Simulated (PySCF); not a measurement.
**Fine-structure interval of Bk⁷⁰⁺ by level of theory**

Bk⁷⁰⁺ [Ar] 3d9 [3d3/2^4 3d5/2^5, M_J = 5/2] → Bk⁷⁰⁺ [Ar] 3d9 [3d3/2^3 3d5/2^6, M_J = 3/2], as a difference of total energies. All numbers are calculated (PySCF 2.14, the two-component X2C-1e Hamiltonian, in an uncontracted even-tempered set (15 s from 25 bohr⁻², ratio 2.8; 13 p from 33 bohr⁻², ratio 2.8; 8 d from 33 bohr⁻², ratio 2.8; 3 f from 120 bohr⁻², ratio 3)). Correlated levels: [Ne] frozen; the 72 highest virtual spinors dropped. "Screened" scales the spin-orbit matrix elements by Boettger's factors to mimic the two-electron term; Breit and QED terms are absent.

```
                    method  fine-structure interval (cm⁻¹)
 GHF (screened spin-orbit)                         2002000
GMP2 (screened spin-orbit)                         2001100
     GHF (bare spin-orbit)                         2236700
```
